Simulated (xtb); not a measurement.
CHN, triplet, from a rough starting geometry (a higher spin typed on purpose: for a closed-shell molecule this is an excited state); GFN2-xTB run with xtb.

Here is a job for xtb.
```
$ xtb mol.xyz --gfn 2 --uhf 2 --opt vtight --json

# file mol.xyz
3

C      1.09489003     0.23839158    -0.01355609
N     -0.07451515    -0.01076717     0.04142383
H     -0.99650496    -0.20369259    -0.04005054
```

The log (banner, timings and long lists left out):

```
   ID    Z sym.   atoms
    1    6 C      1
    2    7 N      2
    3    1 H      3

           -------------------------------------------------
          |                Calculation Setup                |
           -------------------------------------------------

           -------------------------------------------------
          |                 G F N 2 - x T B                 |
           -------------------------------------------------

          ...................................................
          :                      SETUP                      :
          :.................................................:
          :  # basis functions                   9          :
          :  # atomic orbitals                   9          :
          :  # shells                            5          :
          :  # electrons                        10          :
          :  max. iterations                   250          :
          :  Hamiltonian                  GFN2-xTB          :
          :  restarted?                      false          :
          :  GBSA solvation                  false          :
          :  PC potential                    false          :
          :  electronic temp.          300.0000000     K    :
          :  accuracy                    1.0000000          :
          :  -> integral cutoff          0.2500000E+02      :
          :  -> integral neglect         0.1000000E-07      :
          :  -> SCF convergence          0.1000000E-05 Eh   :
          :  -> wf. convergence          0.1000000E-03 e    :
          :  Broyden damping             0.4000000          :
          :  net charge                          0          :
          :  unpaired electrons                  2          :
          ...................................................

 iter      E             dE          RMSdq      gap      omega  full diag
   1     -5.3201912 -0.532019E+01  0.658E+00    0.04       0.0  T
   2     -5.3422513 -0.220601E-01  0.474E+00    0.01       1.0  T
   3     -5.3739624 -0.317110E-01  0.234E+00    0.01       1.0  T
   4     -5.3745318 -0.569356E-03  0.408E-01    0.02       1.0  T
   5     -5.3746156 -0.838365E-04  0.205E-01    0.01       1.0  T
   6     -5.3745977  0.178691E-04  0.108E-01    0.01       1.0  T
   7     -5.3746165 -0.187425E-04  0.246E-02    0.01       2.3  T
   8     -5.3746180 -0.148988E-05  0.756E-03    0.01       7.6  T
   9     -5.3746180 -0.981721E-07  0.431E-03    0.01      13.4  T
  10     -5.3746181 -0.597273E-07  0.241E-04    0.01     239.9  T
  11     -5.3746181 -0.142311E-09  0.135E-04    0.01     428.4  T

   *** convergence criteria satisfied after 11 iterations ***

 transition dipole moment (au) for excitation:           5           6
     X       Y       Z
   0.0261  -0.0064   0.4247  total (au/Debye):    0.426   1.082
 dE (eV)             :    5.280
 oscillator strength :  0.33132E-01

         :::::::::::::::::::::::::::::::::::::::::::::::::::::
         ::                     SUMMARY                     ::
         :::::::::::::::::::::::::::::::::::::::::::::::::::::
         :: total energy              -5.271362897753 Eh    ::
         :: gradient norm              0.084658738624 Eh/a0 ::
         :: HOMO-LUMO gap              0.012693416597 eV    ::
         ::.................................................::
         :: SCC energy                -5.374618108896 Eh    ::
         :: -> isotropic ES            0.006364349372 Eh    ::
         :: -> anisotropic ES          0.000031262872 Eh    ::
         :: -> anisotropic XC          0.008394929493 Eh    ::
         :: -> dispersion             -0.000493659086 Eh    ::
         :: repulsion energy           0.103255211142 Eh    ::
         :: add. restraining           0.000000000000 Eh    ::
         :: total charge               0.000000000000 e     ::
         :::::::::::::::::::::::::::::::::::::::::::::::::::::

      -----------------------------------------------------------
     |                   =====================                   |
     |                        A N C O P T                        |
     |                   =====================                   |
     |               Approximate Normal Coordinate               |
     |                Rational Function Optimizer                |
      -----------------------------------------------------------
      -----------------------------------------------------------
     |                   =====================                   |
     |                        A N C O P T                        |
     |                   =====================                   |
     |               Approximate Normal Coordinate               |
     |                Rational Function Optimizer                |
      -----------------------------------------------------------

          ...................................................
          :                      SETUP                      :
          :.................................................:
          :   optimization level         verytight          :
          :   max. optcycles                   200          :
          :   ANC micro-cycles                  20          :
          :   degrees of freedom                 3          :
          :.................................................:
          :   RF solver                   davidson          :
          :   write xtbopt.log                true          :
          :   linear?                        false          :
          :   energy convergence         0.1000000E-06 Eh   :
          :   grad. convergence          0.2000000E-03 Eh/α :
          :   maxmium RF displ.          1.0000000          :
          :   Hlow (freq-cutoff)         0.1000000E-01      :
          :   Hmax (freq-cutoff)         5.0000000          :
          :   S6 in model hess.         20.0000000          :
          ...................................................

[...]
 * total energy  :    -5.2793633 Eh     change       -0.1755520E-02 Eh
 * total energy  :    -5.2820348 Eh     change       -0.2671489E-02 Eh
 * total energy  :    -5.2858013 Eh     change       -0.3766566E-02 Eh
 * total energy  :    -5.2902587 Eh     change       -0.4457397E-02 Eh
 * total energy  :    -5.2946334 Eh     change       -0.4374658E-02 Eh
 * total energy  :    -5.2960116 Eh     change       -0.1378183E-02 Eh
 * total energy  :    -5.3099753 Eh     change       -0.1396375E-01 Eh
 * total energy  :    -5.3105694 Eh     change       -0.5940570E-03 Eh
 * total energy  :    -5.3107646 Eh     change       -0.1951917E-03 Eh
 * total energy  :    -5.3108033 Eh     change       -0.3874630E-04 Eh
 * total energy  :    -5.3108182 Eh     change       -0.1486283E-04 Eh
 * total energy  :    -5.3108184 Eh     change       -0.2356106E-06 Eh
 * total energy  :    -5.3108184 Eh     change       -0.2289348E-07 Eh
   *** GEOMETRY OPTIMIZATION CONVERGED AFTER 18 ITERATIONS ***
[...]

          ...................................................
          :                      SETUP                      :
          :.................................................:
          :  # basis functions                   9          :
          :  # atomic orbitals                   9          :
          :  # shells                            5          :
          :  # electrons                        10          :
          :  max. iterations                   250          :
          :  Hamiltonian                  GFN2-xTB          :
          :  restarted?                      false          :
          :  GBSA solvation                  false          :
          :  PC potential                    false          :
          :  electronic temp.          300.0000000     K    :
          :  accuracy                    1.0000000          :
          :  -> integral cutoff          0.2500000E+02      :
          :  -> integral neglect         0.1000000E-07      :
          :  -> SCF convergence          0.1000000E-05 Eh   :
          :  -> wf. convergence          0.1000000E-03 e    :
          :  Broyden damping             0.4000000          :
          :  net charge                          0          :
          :  unpaired electrons                  2          :
          ...................................................

 iter      E             dE          RMSdq      gap      omega  full diag
   1     -5.3810478 -0.538105E+01  0.123E-05    1.02       0.0  T
   2     -5.3810478  0.213163E-13  0.725E-06    1.02    7965.2  T
   3     -5.3810478 -0.968114E-13  0.604E-06    1.02    9563.3  T

   *** convergence criteria satisfied after 3 iterations ***

 transition dipole moment (au) for excitation:           5           6
     X       Y       Z
  -0.2565  -0.0517  -0.0916  total (au/Debye):    0.277   0.705
 dE (eV)             :    3.500
 oscillator strength :  0.93207E-02

         :::::::::::::::::::::::::::::::::::::::::::::::::::::
         ::                     SUMMARY                     ::
         :::::::::::::::::::::::::::::::::::::::::::::::::::::
         :: total energy              -5.310818438253 Eh    ::
         :: gradient norm              0.000020004692 Eh/a0 ::
         :: HOMO-LUMO gap              1.018606434335 eV    ::
         ::.................................................::
         :: SCC energy                -5.381047781631 Eh    ::
         :: -> isotropic ES            0.001903581384 Eh    ::
         :: -> anisotropic ES          0.000641801113 Eh    ::
         :: -> anisotropic XC          0.006218281263 Eh    ::
         :: -> dispersion             -0.000502563942 Eh    ::
         :: repulsion energy           0.070229343378 Eh    ::
         :: add. restraining           0.000000000000 Eh    ::
         :: total charge              -0.000000000000 e     ::
         :::::::::::::::::::::::::::::::::::::::::::::::::::::

           -------------------------------------------------
          |                Property Printout                |
           -------------------------------------------------

    * Orbital Energies and Occupations

         #    Occupation            Energy/Eh            Energy/eV
      -------------------------------------------------------------
         1        2.0000           -0.6579976             -17.9050
         2        2.0000           -0.5711174             -15.5409
         3        2.0000           -0.5019684             -13.6593
         4        2.0000           -0.4930325             -13.4161
         5        1.0000           -0.4189627             -11.4006
         6        1.0000           -0.2903311              -7.9003 (HOMO)
         7                         -0.2528980              -6.8817 (LUMO)
         8                          0.0841541               2.2900
         9                          0.5696390              15.5007
      -------------------------------------------------------------
                  HL-Gap            0.0374331 Eh            1.0186 eV
             Fermi-level           -0.3638061 Eh           -9.8997 eV

     #   Z          covCN         q      C6AA      α(0)
     1   6 C        0.911    -0.028    36.280    10.080
     2   7 N        1.768    -0.155    25.114     7.420
     3   1 H        0.857     0.183     1.197     1.714

 Mol. C6AA /au·bohr⁶  :        146.606677
 Mol. C8AA /au·bohr⁸  :       3556.282092
 Mol. α(0) /au        :         19.214180

Wiberg/Mayer (AO) data.
largest (>0.10) Wiberg bond orders for each atom

 ---------------------------------------------------------------------------
     #   Z sym  total        # sym  WBO       # sym  WBO       # sym  WBO
 ---------------------------------------------------------------------------
     1   6 C    2.457 --     2 N    2.364
     2   7 N    3.226 --     1 C    2.364     3 H    0.862
     3   1 H    0.954 --     2 N    0.862
 ---------------------------------------------------------------------------

Topologies differ in total number of bonds
Writing topology from bond orders to xtbtopo.mol

molecular dipole:
                 x           y           z       tot (Debye)
 q only:       -0.342      -0.067      -0.187
   full:       -0.297      -0.053      -0.358       1.189
molecular quadrupole (traceless):
                xx          xy          yy          xz          yz          zz
 q only:        0.444       0.122      -0.172       0.255       0.053      -0.272
  q+dip:        1.636       0.505      -0.708       0.295       0.059      -0.928
   full:        1.263       0.256       0.001       0.587       0.152      -1.264

optimized geometry written to: xtbopt.xyz

           -------------------------------------------------
          | TOTAL ENERGY               -5.310818438253 Eh   |
          | GRADIENT NORM               0.000020004692 Eh/α |
          | HOMO-LUMO GAP               1.018606434335 eV   |
           -------------------------------------------------
```
